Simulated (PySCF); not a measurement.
Two species compared at the same levels of theory.

First species: C4H8F2O2.
Bonds: C1–O2, O2–C3, C3–C4, C4–F5, C4–F6, C4–O7, O7–C8. Hydrogens: H9, H10, H11 on C1; H12, H13 on C3; H14, H15, H16 on C8.

Second species: C₂H₁₀SSi₂.
SMILES with atom numbers: `[SiH3:1][CH:2]([SiH3:3])[CH2:4][SH:5]` (hydrogens: H6, H7, H8 on Si1; H9 on C2; H10, H11, H12 on Si3; H13, H14 on C4; H15 on S5)

Levels: CAM-B3LYP/def2-SVPD for dipole moment, HOMO energy, LUMO energy, HOMO–LUMO gap, static isotropic polarisability and electronic spatial extent ⟨r²⟩ about the centre of nuclear charge; TDDFT CAM-B3LYP/def2-SVPD for lowest singlet excitation; TDA CAM-B3LYP/def2-SVPD for lowest triplet excitation (Tamm–Dancoff); GFN2-xTB for rotational constant A and rotational constant C. Geometries: GFN2-xTB. Each species is one conformer at its optimised geometry, gas phase, non-relativistic unless stated; the electronic structure was computed with PySCF and density fitting.

The conformers computed, where there is a choice (atom-mapped SMILES and torsion angles):
- `[CH3:1][O:2][CH2:3][C:4]([F:5])([F:6])[O:7][CH3:8]`: C1–O2–C3–C4 -71°, O2–C3–C4–F5 -34°, C3–C4–O7–C8 180°
- `[SiH3:1][CH:2]([SiH3:3])[CH2:4][SH:5]`: Si1–C2–C4–S5 -179°, H–S5–C4–C2 -59°

```tsv
property	column X	column Y
dipole moment	1.66 D	1.34 D
HOMO energy	-9.31 eV	-8.30 eV
LUMO energy	1.26 eV	0.74 eV
HOMO–LUMO gap	10.57 eV	9.04 eV
lowest singlet excitation	7.56 eV	5.49 eV
lowest triplet excitation (Tamm–Dancoff)	7.33 eV	5.07 eV
static isotropic polarisability	60.8 au	99.8 au
electronic spatial extent ⟨r²⟩ about the centre of nuclear charge	1029 bohr²	1143 bohr²
rotational constant A	4.367 GHz	3.211 GHz
rotational constant C	1.249 GHz	1.041 GHz
```

Which column belongs to which species?

Column X is the first species and column Y the second. The first has 16 atoms and 66 electrons, the second 15 and 66.

How does each property change from the first species to the second?

dipole moment -0.32 D; HOMO energy +1.01 eV; LUMO energy -0.52 eV; HOMO–LUMO gap -1.53 eV; lowest singlet excitation -2.07 eV; lowest triplet excitation (Tamm–Dancoff) -2.26 eV; static isotropic polarisability +39.0 au; electronic spatial extent ⟨r²⟩ about the centre of nuclear charge +114 bohr²; rotational constant A -1.156 GHz; rotational constant C -0.208 GHz.

On the first: No computed singlet falls in the visible range (750 to 380 nm, 1.65 to 3.26 eV); S1 lies 4.30 eV above its blue end. The principal polarisabilities are 54.1, 56.1 and 72.2 au; their mean is the isotropic value.

On the second: The vertical singlet–triplet gap S1 − T1 is 0.42 eV (TDDFT singlet less Tamm–Dancoff triplet; S1: HOMO→LUMO, weight 0.60; T1: HOMO→LUMO, weight 0.51). The dipole matches unit charges of opposite sign 0.28 Å apart (1 e·Å = 4.8032 D).

Timing: of two timed runs behind this (TDDFT CAM-B3LYP/def2-SVPD; inputs of 15 to 16 atoms), the shorter took 75 s of wall time and the longer 78 s, on one thread of Arm Neoverse N1 or Arm Neoverse V1. The hosts were shared with other jobs, which can slow a run.
